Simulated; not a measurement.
A set of 12 reactions (ligand exchange), with CCSD(T)/CBS values in kJ/mol:

```json
{"reaction": "`B[SiH](N)F` + `[SH][GaH][Cl]` → `B[S][GaH][Cl]` + `N[SiH2]F`", "ΔE": "-116.3"}
{"reaction": "`[NH2][GaH][O][SiH3]` + `OC1[SiH2]S1` → `[SiH3]OC1[SiH2]S1` + `[NH2][GaH][OH]`", "ΔE": "24.7"}
{"reaction": "`BOCO[SiH3]` + `CO[SiH2]N` → `BN[SiH2]OC` + `OCO[SiH3]`", "ΔE": "14.3"}
{"reaction": "`O[SiH]([SiH3])[O][AlH2]` + `CNC` → `C[N](C)[AlH2]` + `O[SiH](O)[SiH3]`", "ΔE": "65.5"}
{"reaction": "`C[BH][GeH3]` + `OBF` → `FB[O][GeH3]` + `BC`", "ΔE": "-28.1"}
{"reaction": "`[BH2][GeH]1[O]C[O]1` + `BNCC=C` → `BN(B)CC=C` + `C1[O][GeH2][O]1`", "ΔE": "-106.9"}
{"reaction": "`O[Si](O)(O)CF` + `O[SiH2]S` → `O[SiH2]S[Si](O)(O)O` + `CF`", "ΔE": "-90.7"}
{"reaction": "`OB(O)Cl` + `FC(F)(F)[SeH]` → `OB(O)[Se]C(F)(F)F` + HCl", "ΔE": "24.1"}
{"reaction": "`OC[SiH2][SiH3]` + `[OH][SnH3]` → `[SiH3][SiH2][O][SnH3]` + CH₃OH", "ΔE": "-122.1"}
{"reaction": "`CB[SiH2]BC` + CH₃NH₂ → `CBNC` + `CB[SiH3]`", "ΔE": "-164.3"}
{"reaction": "`O/[C]([GaH2])=N/[SiH3]` + `[OH][Cd][Br]` → `[SiH3][O][Cd][Br]` + `N=[C](O)[GaH2]`", "ΔE": "-42.7"}
{"reaction": "`C#[C][GeH2][OH]` + `N[SiH](O)O` → `[OH][GeH2][NH][SiH](O)O` + `C#C`", "ΔE": "-23.9"}
```

Program: an electronic-structure code. Geometries: PBE0-D4/def2-TZVP. ΔE: electronic, gas phase. CCSD(T)/CBS adds triple-zeta CCSD(T) − MP2 to the extrapolated MP2 energy (def2 sets, frozen cores). This one scheme is used for every species. DFT in def2-TZVPP. B3LYP here is the variant with VWN-RPA as its local correlation; programs differ in this. Elements past krypton have def2 core potentials. For Br, Cd, Ga, Ge, Se, Sn outer-core shells are correlated without core-valence functions, which leaves a few kJ/mol of doubt a bond. Scalar relativity is left out up to krypton. One conformer a species, not always the lowest.

Question: Give the mean, mean absolute and largest difference (level minus CCSD(T)/CBS, kJ/mol) for: PBE-D4, r2SCAN-D4, B3LYP-D4, ωB97X-V, B2PLYP, PBE, r2SCAN, PBE0, MP2/def2-TZVPP, SCS-MP2/def2-TZVPP, CCSD/def2-TZVPP, HF/def2-QZVPP, SCS-MP2/def2-QZVPP, CCSD/CBS(def2). (Best estimate.)

Answer: The calculation gave: 
| level | mean | mean absolute | largest |
| --- | --- | --- | --- |
| PBE-D4 | 4.4 | 7.4 | 20.9 |
| r2SCAN-D4 | 1.6 | 2.8 | 7.1 |
| B3LYP-D4 | 0.0 | 1.5 | -3.9 |
| ωB97X-V | 0.6 | 2.5 | -6.2 |
| B2PLYP | 0.0 | 4.1 | -8.6 |
| PBE | 6.3 | 8.6 | 22.0 |
| r2SCAN | 2.0 | 2.9 | 7.5 |
| PBE0 | 4.4 | 5.7 | 13.0 |
| MP2/def2-TZVPP | -3.9 | 4.3 | -10.1 |
| SCS-MP2/def2-TZVPP | -3.1 | 5.2 | -15.0 |
| CCSD/def2-TZVPP | -0.1 | 3.6 | -9.3 |
| HF/def2-QZVPP | -0.8 | 15.8 | -34.1 |
| SCS-MP2/def2-QZVPP | -2.8 | 4.9 | -13.7 |
| CCSD/CBS(def2) | 0.7 | 2.6 | -5.3 |

The largest T1 diagnostic in the set is 0.015, for `O/[C]([GaH2])=N/[SiH3]` (customary mark 0.02).

CCSD(T)/CBS is a level of theory with its own doubt, and the functionals carry their triple-zeta basis error, so these figures describe this set and don't rank the functionals.

Wall times of runs on species here (2 to 15 atoms): PBE-D4/def2-TZVPP single point (48 runs), 0.25 to 15 s each on 2 to 4 threads, plus one NVIDIA H100 GPU for 3 of the runs; B3LYP-D4/def2-TZVPP single point (48 runs), 0.25 to 11 s each on 2 to 4 threads, plus one NVIDIA H100 GPU for 3 of the runs; wB97X-V/def2-TZVPP single point (48 runs), 0.6 to 28 s each on 2 to 4 threads, plus one NVIDIA H100 GPU for 3 of the runs; CCSD(T)/def2-QZVPP single point (12 runs), 0.95 s to 1.9 min each on 2 to 4 threads, plus one NVIDIA H100 GPU for 6 of the runs; PBE0-D4/def2-TZVP relaxation (48 runs), 0.65 to 98 s each on 2 to 4 threads, plus one NVIDIA H100 GPU for 5 of the runs; PBE0-D4/def2-TZVP vibrational analysis (36 runs), 1.5 s to 5.2 min each on 2 to 4 threads, plus one NVIDIA H100 GPU for one of the runs. They ran on various AMD EPYC, Arm Neoverse and Intel Xeon processors (where recorded). Some hosts and some GPUs were shared with other jobs. The program was a development build.
